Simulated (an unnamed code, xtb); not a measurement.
One start relaxed at several levels (xtb for GFN2-xTB, else the unnamed code in def2-TZVP; correlated levels with the program's default frozen cores; the unnamed code runs restricted): [C2H8N]+ (intended: SMILES CC[NH3+]), reference geometry (rough xTB geometry).

```xyz
11

C     -0.5898     0.7451    -0.8153
C      0.5876    -0.0047    -0.2284
N      0.1549    -0.7530     0.9980
H     -0.2675     1.2902    -1.6966
H     -1.3822     0.0667    -1.1210
H     -0.9937     1.4676    -0.1106
H      1.3827     0.6862     0.0549
H      0.9860    -0.7241    -0.9452
H      0.9426    -1.2528     1.4307
H     -0.2381    -0.0950     1.6855
H     -0.5825    -1.4263     0.7481
```
Charge +1, spin multiplicity 1.

MP2 started from a stationary point reached with PBE0-D3(BJ)/def2-TZVP. Bonds are judged by distance (1.2 times the sum of covalent radii, 1.32 for bridging hydrogen, 1.5 where pieces are held stiffly; atoms across a flat four-ring of two O, N, S or halogen bridges, and doubly bridged s-block atoms, are not joined).

| level | first stationary point | lowering from it (kcal/mol) | final structure | point group | C–C bonds (Å) | C–N bonds (Å) | C–H bonds (Å) | lowest mode (cm⁻¹) | rough cost (core-s, shared machine) |
|---|---|---|---|---|---|---|---|---|---|
| GFN2-xTB | minimum | 0.0 | same bonds | Cs | 1.514 | 1.500 | 1.086 to 1.091 | 203 | - |
| PBE0-D3(BJ) | minimum | 0.0 | same bonds | Cs | 1.506 | 1.510 | 1.090 to 1.092 | 219 | 200 |
| MP2 | minimum | 0.0 | same bonds | Cs | [?] | [?] | [?] | [?] | 500 (from a pre-relaxed start) |

Problem. Estimate the withheld MP2 entries.

Solution. 
- MP2, C–C bonds (Å): 1.510
- MP2, C–N bonds (Å): 1.513
- MP2, C–H bonds (Å): 1.089 to 1.091
- MP2, lowest mode (cm⁻¹): 218
